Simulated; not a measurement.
Reaction (substitution at a C–Si bond): `NC[SiH2]N` + `NBO` → `NBOCN` + `N[SiH3]`

Gas-phase electronic energies from the program, PBE0-D4/def2-TZVP geometries. CBS: MP2 limit from def2 TZ/QZ plus the TZ coupled-cluster correction, frozen cores. This one scheme is used for every species. Functionals use def2-TZVPP. Each species was taken in one conformer, which may not be the lowest.

`NC[SiH2]N`:

Cartesian coordinates in Å:
```
N -1.099 -1.000 -0.742
C -0.762 0.424 -0.674
Si 0.912 0.597 0.161
N 0.749 -0.124 1.712
H -2.036 -1.139 -1.099
H -0.471 -1.483 -1.371
H -1.492 0.924 -0.030
H -0.780 0.949 -1.641
H 1.312 2.022 0.318
H 1.930 -0.042 -0.736
H 0.222 -0.985 1.740
H 1.516 -0.143 2.363
```

`NBO`:

Cartesian coordinates in Å:
```
N 0.391 0.741 0.663
B 0.022 -0.130 -0.365
O -0.906 -1.104 -0.102
H 0.003 0.682 1.589
H 1.063 1.474 0.537
H 0.518 -0.014 -1.454
H -1.092 -1.649 -0.866
```

`NBOCN`:

Cartesian coordinates in Å:
```
N 1.137 -1.029 -1.887
B 0.556 -0.832 -0.631
O -0.508 0.024 -0.526
C -1.002 0.351 0.748
N -0.170 1.347 1.369
H 1.898 -1.665 -2.036
H 0.830 -0.541 -2.710
H 0.965 -1.433 0.325
H -2.040 0.669 0.587
H -1.008 -0.532 1.398
H -0.347 2.269 0.994
H -0.310 1.373 2.370
```

`N[SiH3]`:

Z-matrix (Å, degrees):
```
Si
N 1 1.720
H 1 1.486 2 107.9
H 1 1.494 2 116.0 3 -120.3
H 1 1.486 2 107.9 3 119.4
H 2 1.007 1 119.6 3 -168.6
H 2 1.007 1 119.6 3 49.2
```

```csv
level,ΔE (kJ/mol)
PBE-D4,59.3
r2SCAN-D4,58.0
HF/def2-TZVPP,41.4
CCSD/def2-TZVPP,55.6
```

(1) What does CCSD(T)/CBS give? (Best estimate.)

Largest T1 diagnostic among the species: 0.012.

Answers

(1) The program gave: +60.5 kJ/mol. The listed levels differ from it by -1.2, -2.5, -19.1, -4.9 kJ/mol.

In def2-TZVPP, CCSD(T) changes the Hartree–Fock value by +15.1 kJ/mol (the triples alone add +0.8 kJ/mol) and MP2 changes it by +21.0 kJ/mol. The D4 term adds +3.9 kJ/mol with B3LYP and +2.0 kJ/mol with PBE0; it sums over pairs of atoms, weighted by their polarisabilities, and B3LYP, whose exchange is more repulsive, gets the larger term.

B3LYP here is the variant with VWN-RPA as its local correlation; programs differ in this.

CCSD(T)/CBS has its own doubt, a few kJ/mol and more with outer-core shells, so smaller differences from it don't rank the levels.

Wall times of runs on species here (7 to 12 atoms): PBE-D4/def2-TZVPP single point (4 runs), 0.65 to 2.2 s each; PBE0-D4/def2-TZVPP single point (4 runs), 0.6 to 2.3 s each; r2SCAN-D4/def2-TZVPP single point (4 runs), 1.2 to 4 s each; PBE0-D4/def2-TZVP relaxation (4 runs), 4 to 88 s each; CCSD(T)/def2-TZVPP single point (4 runs), 3.6 s to 2.3 min each; PBE0-D4/def2-TZVP vibrational analysis (3 runs), 15 s to 2.2 min each. They ran on 2 to 4 threads of Arm Neoverse V1 or Arm Neoverse V2 (where recorded). Some hosts were shared with other jobs. The program was a development build.
